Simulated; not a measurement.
Reactions of C$_{2}$H$_{8}$OSSi, SMILES `CO[SiH](C)S`.

Program: an electronic-structure code. Geometries: PBE0-D4/def2-TZVP. ΔE: electronic, gas phase. CCSD(T)/CBS adds triple-zeta CCSD(T) − MP2 to the extrapolated MP2 energy (def2 sets, frozen cores). This one scheme is used for every species. def2 core potentials past Kr. For Ga, Se, Sn, Ti outer-core shells are correlated without core-valence functions, which leaves a few kJ/mol of doubt a bond. Scalar relativity is left out up to krypton. One conformer a species, not always the lowest. Close contacts that the SMILES don't draw, and that count in the energies: Ga···S 2.62 Å in `S[CH2][GaH2]`; Ga···S 2.54 Å in `CS[CH2][GaH2]`.

| reaction | HF/CBS(def2) (eV) |
| --- | --- |
| `CO[SiH](C)S` + `CN([SiH3])CF` → `CO[SiH](F)S` + `CCN(C)[SiH3]` | -1.62 |
| `CO[SiH](C)S` + `O=CB(O)[SiH3]` → `CO[SiH]([SiH3])S` + `CB(O)C=O` | -0.29 |
| `CO[SiH](C)S` + `N#Cc1ccccc1` → `CO[SiH](C)C#N` + `Sc1ccccc1` | 0.65 |
| `CO[SiH](C)S` + `[SiH3][SiH2]B[SeH]` → `CO[SiH](C)[SeH]` + `[SiH3][SiH2]BS` | -0.09 |
| `CO[SiH](C)S` + `[OH][SnH2][SeH]` → `C[O][SnH2][SeH]` + `CO[SiH2]S` | 1.04 |
| `CO[SiH](C)S` + `S[CH2][GaH2]` → `CS[CH2][GaH2]` + `CO[SiH2]S` | 0.58 |
| `CO[SiH](C)S` + `[OH][Ti]([OH])([F])[F]` → `C[O][Ti]([OH])([F])[F]` + `C[SiH](O)S` | -0.19 |
| `CO[SiH](C)S` + `O=CO[SiH3]` → `C[SiH](S)O[SiH3]` + `COC=O` | -0.44 |
| `CO[SiH](C)S` + `CCC(=O)O` → `CO[SiH2]S` + `CCC(=O)OC` | 0.88 |
| `CO[SiH](C)S` + `F[SiH2]CS` → `C[SiH](S)S` + `COC[SiH2]F` | 0.99 |

Task: Give the CCSD(T)/CBS values in the same order. (Best estimate.)

Result: the program gave: -1.57, -0.26, 0.62, -0.06, 1.20, 0.57, -0.19, -0.40, 1.05, 0.93 eV.

Largest T1 diagnostic: 0.023, for `[OH][Ti]([OH])([F])[F]`.

Wall times of runs on species here (7 to 16 atoms): PBE0-D4/def2-TZVP relaxation (29 runs), 8 s to 6.5 min each on 2 to 4 threads, plus one NVIDIA H100 GPU for 8 of the runs; PBE0-D4/def2-TZVP vibrational analysis (22 runs), 31 s to 10 min each on 2 to 4 threads, plus one NVIDIA H100 GPU for 5 of the runs. They ran on various AMD EPYC, Arm Neoverse and Intel Xeon processors (where recorded). Some hosts and some GPUs were shared, so the times are rough. The program was a development build.
